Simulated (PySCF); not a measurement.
A GIAO shielding run with PySCF 2.14 (density fitting, non-relativistic, gas phase) on SMILES C#C[Si@@H](C#N)CCNC, C₆H₁₀N₂Si:

```
$ OMP_NUM_THREADS=1 python probes_run.py task.json out

{"job": {"kind": "nmr", "xc": "PBE0", "basis": "pcSseg-1"}, "charge": 0, "multiplicity": 1}
C      3.149456     1.788066     0.307510
C      2.599281     0.825939    -0.159461
Si     1.744625    -0.651452    -0.875303
C      2.919136    -2.078415    -0.572815
N      3.641749    -2.948920    -0.396112
C      0.129238    -1.022733     0.055184
C     -0.838829     0.153230     0.019669
N     -2.111746    -0.220961     0.603870
C     -3.064844     0.867666     0.634752
H      3.633875     2.628308     0.716077
H      1.568538    -0.506332    -2.324919
H     -0.369419    -1.890884    -0.380675
H      0.340367    -1.277699     1.097398
H     -0.381494     1.024558     0.526116
H     -1.036447     0.447626    -1.017016
H     -1.961179    -0.570045     1.546878
H     -3.287550     1.165080    -0.390649
H     -2.700639     1.754343     1.177687
H     -3.983922     0.521875     1.104121
```

Hardware: 1 thread of an Arm Neoverse V2, shared host. The job also computes population analyses, field gradients.

Q: How large is the calculation?

A: 74 electrons, 210 basis functions and 1099 auxiliary functions.

Q: How long does it take, and how much memory does it need?

A: 48 s of wall time, with 16 SCF cycles and 5 response iterations; peak memory 0.93 GiB. Times on a shared host scatter by some tens of per cent.
